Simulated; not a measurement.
Reaction (redistribution): `O[SiH](Cl)O[SiH2]Cl` + `C[SiH2]O` → `O[SiH2][SiH2]Cl` + `CO[SiH](O)Cl`

Isolated molecules relaxed with PBE0-D4/def2-TZVP; ΔE leaves out vibrations. CCSD(T)/CBS is the MP2 limit (def2-TZVPP, def2-QZVPP) plus CCSD(T) − MP2 in def2-TZVPP, frozen cores. This one scheme is used for every species. One conformer a species, not always the lowest.

```csv
species,HF/def2-TZVPP energy (Eh)
`O[SiH](Cl)O[SiH2]Cl`,-1649.32055
`C[SiH2]O`,-405.27571
`O[SiH2][SiH2]Cl`,-1115.30333
`CO[SiH](O)Cl`,-939.20235
```

(1) Work out ΔE.

Largest T1 diagnostic among the species: 0.011.

Results:

(1) ΔE = (-1115.30333) + (-939.20235) − (-1649.32055) − (-405.27571) = 0.09058 Eh = +2.46 eV. CCSD(T)/CBS gives +2.40 eV.

The D4 term adds +0.04 eV with B3LYP and +0.02 eV with PBE0; it sums over pairs of atoms, weighted by their polarisabilities, and B3LYP, whose exchange is more repulsive, gets the larger term. From PBE to PBE0 (25 % exact exchange), in def2-TZVPP and without D4, ΔE moves by +0.12 eV.

B3LYP here is the variant with VWN-RPA as its local correlation; programs differ in this.

Wall-clock times of runs on species here: PBE0-D4/def2-TZVP vibrational analysis (2 runs), 93 s to 2.1 min each. They ran on 2 threads (processor not recorded). Development build of the program.
